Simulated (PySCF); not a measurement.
C6H5N3Se.
SMILES: `C[Se]C#Cc1ncncn1`

The calculation used PySCF, PBE0-D3(BJ)/def2-SVP geometry optimisation, gas phase.

Masses are those of the commonest isotopes; rigid-rotor values at the optimised geometry. 

(1) Give the principal moments of inertia and the rotational constants in cm⁻¹.

(2) What kind of rotor is it?

(3) What does the inertial defect say?

(4) Give the coordinates in the principal-axis frame, origin at the centre of mass.

(5) List the rotational levels J(Ka,Kc) to J = 3 (MHz).

(6) Predict some low-J microwave lines.

Results:

(1) Ia = 129.83, Ib = 1571.16, Ic = 1697.70 u·Å²; 505379 MHz·u·Å²/I gives 3893, 321.7 and 297.7 MHz, that is A = 0.12985, B = 0.01073, C = 0.00993 cm⁻¹.

(2) A near-prolate asymmetric top. Ray's parameter κ = (2B − A − C)/(A − C) = -0.987; −1 is the prolate and +1 the oblate limit.

(3) Not planar: Δ = Ic − Ia − Ib = -3.29 u·Å². For a rigid frame Δ = −2 Σ m c², so Σ m c² = 1.64 u·Å² lies off the ab plane, practically all of it from hydrogen. The atom farthest from that plane is 0.90 Å away.

(4) The sense of each axis is arbitrary; atoms in the order of the calculation.
| atom | mass (u) | a (Å) | b (Å) | c (Å) |
| --- | --- | --- | --- | --- |
| C1 | 12.000 | 3.003 | -1.593 | -0.002 |
| Se2 | 79.917 | 2.580 | 0.310 | 0.000 |
| C3 | 12.000 | 0.778 | 0.172 | 0.001 |
| C4 | 12.000 | -0.442 | 0.114 | 0.000 |
| C5 | 12.000 | -1.865 | 0.036 | 0.000 |
| N6 | 14.003 | -2.420 | -1.186 | 0.001 |
| C7 | 12.000 | -3.745 | -1.191 | 0.001 |
| N8 | 14.003 | -4.531 | -0.117 | 0.000 |
| C9 | 12.000 | -3.872 | 1.039 | -0.001 |
| N10 | 14.003 | -2.555 | 1.185 | -0.001 |
| H11 | 1.008 | 2.596 | -2.063 | -0.905 |
| H12 | 1.008 | 4.099 | -1.660 | -0.004 |
| H13 | 1.008 | 2.599 | -2.065 | 0.902 |
| H14 | 1.008 | -4.237 | -2.172 | 0.001 |
| H15 | 1.008 | -4.472 | 1.957 | -0.002 |

(5) Above 0(0,0):
J = 1: 1(0,1) 619, 1(1,1) 4190, 1(1,0) 4214
J = 2: 2(0,2) 1858, 2(1,2) 5405, 2(1,1) 5477, 2(2,1) 16190, 2(2,0) 16190
J = 3: 3(0,3) 3715, 3(1,3) 7227, 3(1,2) 7371, 3(2,2) 18048, 3(2,1) 18049, 3(3,1) 35963, 3(3,0) 35963
Those of J = 1 are B + C, A + C and A + B.

(6) The dipole components are |μa| = 2.43 D, |μb| = 1.44 D, |μc| = 0.00 D; the mirror of this Cs structure is the ab plane, so μc vanishes by symmetry and there are no c-type lines. The squared components, which scale the intensities, stand as 1.00 : 0.35 (a : b). Some lines, for components of 0.1 D or more:

```json
{"type": "a", "branch": "R", "J(Ka,Kc)": "1(0,1) ← 0(0,0)", "MHz": "619", "lower level (cm⁻¹)": "0.000"}
{"type": "a", "branch": "R", "J(Ka,Kc)": "2(1,2) ← 1(1,1)", "MHz": "1215", "lower level (cm⁻¹)": "0.140"}
{"type": "a", "branch": "R", "J(Ka,Kc)": "2(1,1) ← 1(1,0)", "MHz": "1263", "lower level (cm⁻¹)": "0.141"}
{"type": "a", "branch": "R", "J(Ka,Kc)": "3(0,3) ← 2(0,2)", "MHz": "1858", "lower level (cm⁻¹)": "0.062"}
{"type": "a", "branch": "R", "J(Ka,Kc)": "3(2,2) ← 2(2,1)", "MHz": "1858", "lower level (cm⁻¹)": "0.540"}
{"type": "a", "branch": "R", "J(Ka,Kc)": "3(1,2) ← 2(1,1)", "MHz": "1894", "lower level (cm⁻¹)": "0.183"}
{"type": "a", "branch": "R", "J(Ka,Kc)": "4(1,4) ← 3(1,3)", "MHz": "2429", "lower level (cm⁻¹)": "0.241"}
{"type": "a", "branch": "R", "J(Ka,Kc)": "4(2,3) ← 3(2,2)", "MHz": "2477", "lower level (cm⁻¹)": "0.602"}
{"type": "a", "branch": "R", "J(Ka,Kc)": "4(3,2) ← 3(3,1)", "MHz": "2478", "lower level (cm⁻¹)": "1.200"}
{"type": "b", "branch": "Q", "J(Ka,Kc)": "1(1,0) ← 1(0,1)", "MHz": "3595", "lower level (cm⁻¹)": "0.021"}
{"type": "b", "branch": "Q", "J(Ka,Kc)": "2(1,1) ← 2(0,2)", "MHz": "3619", "lower level (cm⁻¹)": "0.062"}
{"type": "b", "branch": "R", "J(Ka,Kc)": "3(1,3) ← 2(0,2)", "MHz": "5369", "lower level (cm⁻¹)": "0.062"}
{"type": "b", "branch": "R", "J(Ka,Kc)": "4(1,4) ← 3(0,3)", "MHz": "5941", "lower level (cm⁻¹)": "0.124"}
{"type": "b", "branch": "Q", "J(Ka,Kc)": "3(2,1) ← 3(1,2)", "MHz": "10678", "lower level (cm⁻¹)": "0.246"}
{"type": "b", "branch": "Q", "J(Ka,Kc)": "4(2,3) ← 4(1,4)", "MHz": "10869", "lower level (cm⁻¹)": "0.322"}
{"type": "b", "branch": "R", "J(Ka,Kc)": "2(2,1) ← 1(1,0)", "MHz": "11976", "lower level (cm⁻¹)": "0.141"}
{"type": "b", "branch": "R", "J(Ka,Kc)": "4(2,2) ← 3(1,3)", "MHz": "13300", "lower level (cm⁻¹)": "0.241"}
{"type": "b", "branch": "Q", "J(Ka,Kc)": "4(3,1) ← 4(2,2)", "MHz": "17914", "lower level (cm⁻¹)": "0.685"}
{"type": "b", "branch": "Q", "J(Ka,Kc)": "3(3,1) ← 3(2,2)", "MHz": "17915", "lower level (cm⁻¹)": "0.602"}
{"type": "b", "branch": "R", "J(Ka,Kc)": "3(3,0) ← 2(2,1)", "MHz": "19773", "lower level (cm⁻¹)": "0.540"}
{"type": "b", "branch": "R", "J(Ka,Kc)": "4(3,1) ← 3(2,2)", "MHz": "20393", "lower level (cm⁻¹)": "0.602"}
{"type": "b", "branch": "Q", "J(Ka,Kc)": "4(4,1) ← 4(3,2)", "MHz": "25081", "lower level (cm⁻¹)": "1.282"}
{"type": "b", "branch": "R", "J(Ka,Kc)": "4(4,1) ← 3(3,0)", "MHz": "27559", "lower level (cm⁻¹)": "1.200"}
{"type": "b", "branch": "R", "J(Ka,Kc)": "4(4,0) ← 3(3,1)", "MHz": "27559", "lower level (cm⁻¹)": "1.200"}
```

Whether it is a minimum is left open (no frequencies). No vibrational averaging or centrifugal distortion is included, and the geometry carries the error of its method. A rigid rotor knows nothing of internal rotation, which can split or shift real lines. Quadrupole hyperfine structure (14N) is left out.

Timing: the PBE0-D3(BJ)/def2-SVP geometry optimisation behind this (15 atoms in its input) took 87 s of wall time on one thread of Arm Neoverse V1, with a peak memory of 0.9 GiB. The host was shared with other jobs.
